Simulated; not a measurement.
Q: The mean radii <r> (bohr) of the occupied orbitals of an atom or ion are listed with their occupations. Calculated with a radial shooting solver on a logarithmic mesh with Libxc functionals: Dirac Kohn-Sham, Slater X-alpha with alpha = 0.818, spin-unpolarised, spherical densities, finite nucleus; Fermi nuclear charge, rms radius of each element as measured or else 0.836 A^(1/3) + 0.57 fm.

orbital  occ.      <r>
1s1/2       2  0.01220
2s1/2       2  0.05028
2p1/2       2  0.04019
2p3/2       4  0.05142
3s1/2       2   0.1313
3p1/2       2   0.1226
3p3/2       4   0.1427
3d3/2       4   0.1225
3d5/2       6   0.1283
4s1/2       2   0.2833
4p1/2       2   0.2801
4p3/2       4   0.3185
4d3/2       4   0.3122
4d5/2       6   0.3232
4f5/2       6   0.3060
4f7/2       8   0.3113
5s1/2       2   0.5765
5p1/2       2   0.5936
5p3/2       4   0.6748
5d3/2       4   0.7386
5d5/2       6   0.7666
6s1/2       2    1.272
6p1/2       2    1.414
6p3/2       4    1.679
5f5/2       6    1.100
5f7/2       5    1.139

Name the element and its charge. Open shells, if any, fill j = l - 1/2 first.

A: Z = 99, einsteinium, charge +2: Es2+ in [Rn] 5f11. The 1s radius gives Z: for a bare nucleus <r> = (2 gamma + 1)/(2Z) with gamma = sqrt(1 - (Z/c)^2), 0.01203 bohr for Z = 99, and screening makes it slightly larger (0.01220 here). The occupations add up to 97, and the charge is Z minus that.

The calculation behind this took 0.18 s of wall time on one thread (processor not recorded).
